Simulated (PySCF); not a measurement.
Ranking problems on computed properties.

All species are isolated and taken at one optimised geometry, non-relativistic unless stated; the electronic structure was computed with PySCF and density fitting.

The conformers computed, where there is a choice (atom-mapped SMILES and torsion angles):
- `[NH2:1][NH:2][SiH3:3]`: H–N1–N2–Si3 68°, H–N1–N2–Si3 -48°
- `[N:1]#[C:2][C:3]1=[N:4][Si@H:5]([CH:6]=[O:7])[CH2:8]1`: N4–Si5–C6–O7 134°
- `[CH3:1][S:2][c:3]1[n:4][n:5][cH:6][o:7]1`: C1–S2–C3–N4 0°
- `[CH3:1][C:2](=[O:3])[C@H:4]([CH3:5])[O:6][CH:7]([CH3:8])[CH3:9]`: C1–C2–C4–C5 101°, C2–C4–O6–C7 -152°, C4–O6–C7–C8 -155°
- `[CH3:1][O:2][c:3]1[n:4][n:5][cH:6][s:7]1`: C1–O2–C3–N4 0°
- `[CH3:1][O:2][c:3]1[cH:4][s:5][n:6][n:7]1`: C1–O2–C3–C4 180°

(1) Rank by dipole moment, highest first (B3LYP/def2-SVPD at GFN2-xTB geometries).
A. `C([Si@@H]1CC(=N1)C#N)=O`
B. `CSc1nnco1`
C. `NN[SiH3]`
D. `N#CC1=N[SiH2]C(=O)C1`

(2) Give the two extremes of that set in atomic units.

(3) Rank by smallest rotational constant, lowest first (GFN2-xTB).
A. `N#CC1=N[Si@H](C=O)C1`
B. `C=C1CC1`
C. `N#CC1=N[SiH2]C(=O)C1`
D. `n1nc(oc1)SC`
E. `CC(=O)[C@H](C)OC(C)C`

(4) Give the two extremes of that set in cm⁻¹.

(5) Rank by HOMO–LUMO gap, lowest first (B3LYP/def2-SVPD at GFN2-xTB geometries).
A. `N([SiH3])N`
B. `C=C=CC`
C. `[Si@@H]1(N=C(C#N)C1)C=O`
D. `CSc1nnco1`
E. `COc1scnn1`

(6) Rank by electronic spatial extent ⟨r²⟩ about the centre of nuclear charge, highest first (B3LYP/def2-SVPD at GFN2-xTB geometries).
A. `COc1nncs1`
B. `N#CC1=N[Si@H](C=O)C1`
C. `C=C=CC`
D. `CSC1=NN=CO1`

(7) Rank by HOMO energy, highest first (B3LYP/def2-SVPD at GFN2-xTB geometries).
A. `o1cnnc1SC`
B. `C=C=CC`
C. `O=C[Si@H]1N=C(C#N)C1`
D. `COc1nncs1`
E. `COc1csnn1`

(8) By how much do the two ends of that ranking differ?

(9) Rank by lowest singlet excitation, highest first (TDDFT B3LYP/def2-SVPD at GFN2-xTB geometries).
A. `CSc1nnco1`
B. `C=C=CC`
C. `N#CC1=N[Si@H](C=O)C1`
D. `COc1nncs1`
E. `NN[SiH3]`

(10) By how much do the two ends of that ranking differ?

## Answers

(1) A (3.15 D), D (2.27 D), B (1.91 D), C (0.80 D).

(2) `NN[SiH3]`: 0.31 au; `N#CC1=N[Si@H](C=O)C1`: 1.24 au.

(3) A (0.805 GHz), E (0.872 GHz), C (0.925 GHz), D (1.326 GHz), B (5.513 GHz).

(4) `N#CC1=N[Si@H](C=O)C1`: 0.0268 cm⁻¹; `C=C1CC1`: 0.1839 cm⁻¹.

(5) C (4.61 eV), D (5.95 eV), E (6.16 eV), A (6.67 eV), B (7.09 eV).

(6) B (1360 bohr²), D (853 bohr²), A (821 bohr²), C (348 bohr²).

(7) A (-6.77 eV), E (-6.93 eV), B (-7.04 eV), D (-7.25 eV), C (-7.56 eV).

(8) By 0.79 eV, between `CSc1nnco1` and `N#CC1=N[Si@H](C=O)C1`.

(9) B (5.66 eV), E (5.56 eV), A (5.38 eV), D (4.87 eV), C (3.05 eV).

(10) By 2.61 eV, between `C=C=CC` and `N#CC1=N[Si@H](C=O)C1`.

Time and hardware: 9 timed runs behind this (inputs of 9 to 23 atoms) needed 3.7 to 51 s of wall time each (median 21 s), on one thread of Arm Neoverse V1 or Intel Xeon 6975P-C (where recorded). Some hosts were shared with other jobs.
